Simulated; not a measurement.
Species: Mg+. Configuration: [Ne] 3s1. Calculated with a radial shooting solver on a logarithmic mesh with Libxc functionals: scalar-relativistic Kohn-Sham, Wu-Cohen GGA, spin-unpolarised, spherical densities, finite nucleus; Fermi nuclear charge, rms radius 3.057 fm.

Unscreened Slater integrals over Kohn-Sham orbitals (hartree). Empty in this configuration: 3p.

integral,value
"F0(3s,3s)",0.32151
"F0(3s,2p)",0.42706
"G1(3s,2p)",0.026348
"F0(3s,2s)",0.42622
"G0(3s,2s)",0.020430
"F0(3s,1s)",0.45794
"G0(3s,1s)",0.0088399
"F0(3s,3p)",0.28409
"G1(3s,3p)",0.18258
"F0(2p,2p)",1.3477
"F2(2p,2p)",0.60833
"F0(2p,2s)",1.3187
"G1(2p,2s)",0.79166
"F0(2p,1s)",1.9297
"G1(2p,1s)",0.23862
"F0(2p,3p)",0.34964
"F2(2p,3p)",0.044419
"G0(2p,3p)",0.018492
"G2(2p,3p)",0.017029
"F0(2s,2s)",1.3040
"F0(2s,1s)",1.8530
"G0(2s,1s)",0.14174
"F0(2s,3p)",0.34842
"G1(2s,3p)",0.014876
"F0(1s,1s)",7.2026
"F0(1s,3p)",0.37275
"G1(1s,3p)",0.010597
"F0(3p,3p)",0.25798
"F2(3p,3p)",0.13256

Timing: the calculation behind this took 0.05 s (wall time) on one thread (processor not recorded).
